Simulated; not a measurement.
Values are calculated unless marked as measured or tabulated.
Problem. All-electron atom: the californium ion Cf61+ in [Kr] 4d1. Code: a radial shooting solver on a logarithmic mesh with Libxc functionals. Model: non-relativistic Kohn-Sham, LB94 model potential, spin-polarised, spherical densities, point nucleus; open shells are filled with parallel spins first (spin-orbit coupling, left out, can overturn this in heavy ions); relativity is left out, which matters for an element this heavy. Some entries of the table are withheld. Estimate them.

orbital  occ.  eigenvalue (eV)  <r> (bohr)
1s down     1        -118381.1     0.01541
1s up       1        -118381.0     0.01541
2s up       1        -23754.05     0.06424
2s down     1        -23753.13     0.06424
2p up       3        -23158.76     0.05412
2p down     3        -23158.28     0.05412
3s down     1        -8602.990      0.1565
3s up       1        -8602.630      0.1564
3p up       3        -8317.448      0.1479
3p down     3        -8317.444      0.1479
3d up       5              (1)      0.1276
3d down     5              (2)      0.1276
4s up       1              (3)         (4)
4s down     1              (5)         (6)
4p up       3        -4148.229      0.2962
4p down     3        -4144.989      0.2962
4d up       1        -3917.689      0.2816
4d down     0        -3914.984      0.2815

Solution. 
(1) 3d up eigenvalue (eV): -7795.171
(2) 3d down eigenvalue (eV): -7794.262
(3) 4s up eigenvalue (eV): -4279.622
(4) 4s up <r> (bohr): 0.3018
(5) 4s down eigenvalue (eV): -4276.268
(6) 4s down <r> (bohr): 0.3017

Time and hardware: the calculation behind this needed 0.18 s of wall time on one thread (processor not recorded).
